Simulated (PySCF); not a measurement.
This PySCF input asks for the NMR shieldings of `[O](CCCCC)[GeH3]`, C₅H₁₄GeO; the geometry comes from GFN2-xTB.

```python
import basis_set_exchange as bse
import numpy as np
from pyscf import gto, dft
from pyscf.prop import nmr

atoms = """
C    -3.599408   -0.439975    0.064948
C    -2.353141    0.171969   -0.563468
C    -1.079528   -0.264126    0.157120
C     0.169222    0.347083   -0.471971
C     1.440662   -0.087813    0.248293
O     2.552119    0.514251   -0.384542
Ge    4.225391    0.330582    0.065192
H    -3.689562   -0.138428    1.106342
H    -3.552318   -1.526240    0.026960
H    -4.491866   -0.115792   -0.465271
H    -2.292881   -0.126137   -1.612388
H    -2.429033    1.260993   -0.532027
H    -1.139077    0.033688    1.206682
H    -1.003995   -1.353760    0.127982
H     0.245225    0.049208   -1.519410
H     0.108739    1.436593   -0.441271
H     1.392517    0.214528    1.302394
H     1.530329   -1.181325    0.216254
H     4.638992   -1.113910   -0.024242
H     4.870066    1.191637   -0.960549
H     4.448627    0.813916    1.473231
"""
names = dict.fromkeys(["C", "O", "Ge", "H"], "pcSseg-1")
basis = {el: gto.basis.parse(bse.get_basis(n, elements=[el], fmt="nwchem")) for el, n in names.items()}
mol = gto.M(atom=atoms, basis=basis, charge=0, verbose=0)
mf = dft.RKS(mol, xc="PBE0")
mf.grids.level = 2
mf.grids.alignment = dft.numint.BLKSIZE   # the property module wants whole blocks of grid points
mf.conv_tol = 1e-9
mf.kernel()

calc = nmr.RKS(mf)   # GIAO
C = mf.mo_coeff
Co = C[:, mf.mo_occ > 0]
resp = mf.gen_response(singlet=True, hermi=2)
def vind(x):   # induced exchange potential for any number of trial vectors
    d = np.einsum("pi,xij,qj->xpq", C, 2 * x.reshape(-1, C.shape[1], Co.shape[1]), Co, optimize=True)
    return np.einsum("xpq,pi,qj->xij", resp(d - d.transpose(0, 2, 1)), C, Co, optimize=True).ravel()
mo1, _ = nmr.rhf.solve_mo1(calc, with_cphf=vind)
sigma = calc.kernel(mo1)
for i, s in enumerate(sigma):   # ppm
    print("%2d %-2s %9.2f" % (i, mol.atom_pure_symbol(i), np.trace(s) / 3))
```

**Question.** What does it print?

**Answer.** 
```
 0 C     169.45
 1 C     158.46
 2 C     154.75
 3 C     147.56
 4 C     113.49
 5 O     327.50
 6 Ge   1408.84
 7 H      30.78
 8 H      30.78
 9 H      30.44
10 H      30.35
11 H      30.35
12 H      30.72
13 H      30.72
14 H      29.99
15 H      29.99
16 H      27.99
17 H      27.99
18 H      26.86
19 H      27.08
20 H      26.86
```

These numbers come from an equivalent density-fitted implementation of the same equations, which agrees with the script to about 0.01 ppm for H and up to a few tenths of a ppm for heavy atoms, so last digits may differ.

Relativistic effects, spin–orbit coupling among them, are left out; they matter for Ge and for the light atoms bonded to it.

Size and cost of the density-fitted run: 213 basis functions, 76 s wall time on 1 thread of an Arm Neoverse N1, shared host; peak memory 0.88 GiB.
